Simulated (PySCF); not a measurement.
**MP2, SCS-MP2 and SOS-MP2 from spin components**

System: H$_{3}$S (SMILES [SH3+]), charge +1, singlet, geometry from GFN2-xTB. Level: MP2/pcseg-1 (PySCF). Sums are taken with unrounded values, so a last digit can differ.

Input for PySCF:
```python
from pyscf import gto, scf, mp

mol = gto.M(
    atom='''
S     0.10558214   -0.00190789    0.04613646
H    -0.31822157    0.99705449   -0.76565970
H    -0.35082551   -0.98045104   -0.77282250
H    -1.02026722    0.01392277    0.80029891
''',
    basis='pcseg-1',
    charge=1,
    verbose=4,
)

mf = scf.RHF(mol)
mf.kernel()

pt = mp.MP2(mf)
pt.kernel()
print('E(MP2) = %.10f' % pt.e_tot)
```

It gave an SCF energy of -398.940278 Eh, a same-spin correlation energy of -0.028093 Eh and an opposite-spin one of -0.118829 Eh.

Q: Work out the MP2, SCS-MP2 (6/5 and 1/3) and SOS-MP2 (1.3 and 0) correlation and total energies.

A: MP2: -0.118829 + (-0.028093) = -0.146922 Eh, total -399.087200 Eh, as the program printed. SCS-MP2: 1.2 × (-0.118829) + (-0.028093)/3 = -0.151959 Eh, total -399.092237 Eh. SOS-MP2: 1.3 × (-0.118829) = -0.154477 Eh, total -399.094756 Eh. Opposite spins carry 81 % of the MP2 correlation; same-spin pairs are already kept apart by exchange.
